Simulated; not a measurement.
U3+, configuration [Rn] 5f3. Method: Dirac Kohn-Sham, PBE, spin-unpolarised, spherical densities, finite nucleus; open shells fill j = l - 1/2 first; Fermi nuclear charge, rms radius 5.8571 fm; computed with a radial shooting solver on a logarithmic mesh with Libxc functionals.

Normalised radial functions P(r) = r R(r) (large component), r in bohr:

r	6s1/2	6p1/2	5f5/2
0.0007351	0.0542	0.0080	0.0000
0.0009883	0.0657	0.0105	0.0000
0.001318	0.0783	0.0138	0.0000
0.001772	0.0924	0.0183	0.0000
0.002383	0.1068	0.0245	0.0000
0.003204	0.1198	0.0331	0.0000
0.004307	0.1286	0.0451	0.0000
0.005791	0.1290	0.0614	0.0000
0.007723	0.1160	0.0823	0.0001
0.01038	0.0827	0.1090	0.0002
0.01396	0.0247	0.1388	0.0004
0.01877	-0.0552	0.1651	0.0012
0.02524	-0.1402	0.1742	0.0033
0.03393	-0.1931	0.1456	0.0085
0.04525	-0.1656	0.0630	0.0205
0.06084	-0.0267	-0.0746	0.0476
0.0818	0.1738	-0.2089	0.1010
0.11	0.2745	-0.2270	0.1912
0.1479	0.1096	-0.0437	0.3117
0.1988	-0.2401	0.2419	0.4165
0.2651	-0.3732	0.3263	0.4187
0.3565	-0.0133	0.0175	0.2349
0.4793	0.4885	-0.4193	-0.1337
0.6444	0.4248	-0.4288	-0.5562
0.8663	-0.2838	0.1322	-0.8403
1.155	-0.9054	0.7446	-0.8825
1.553	-0.9379	0.9274	-0.7304
2.089	-0.5420	0.6538	-0.4889
2.808	-0.1814	0.2822	-0.2593
3.775	-0.0327	0.0712	-0.1033
5.076	-0.0027	0.0090	-0.0269

6s1/2: eigenvalue -69.897 eV, 5 radial nodes at r = 0.0154, 0.0634, 0.163, 0.359, 0.781 bohr, <r> = 1.47 bohr, 90 % of the charge inside 2.08 bohr. 6p1/2: eigenvalue -52.170 eV, 4 radial nodes at r = 0.0523, 0.155, 0.360, 0.819 bohr, <r> = 1.63 bohr, 90 % of the charge inside 2.34 bohr. 5f5/2: eigenvalue -25.846 eV, 1 radial node at r = 0.436 bohr, <r> = 1.40 bohr, 90 % of the charge inside 2.25 bohr.

The run behind this took 0.18 s of wall time on one thread (processor not recorded).
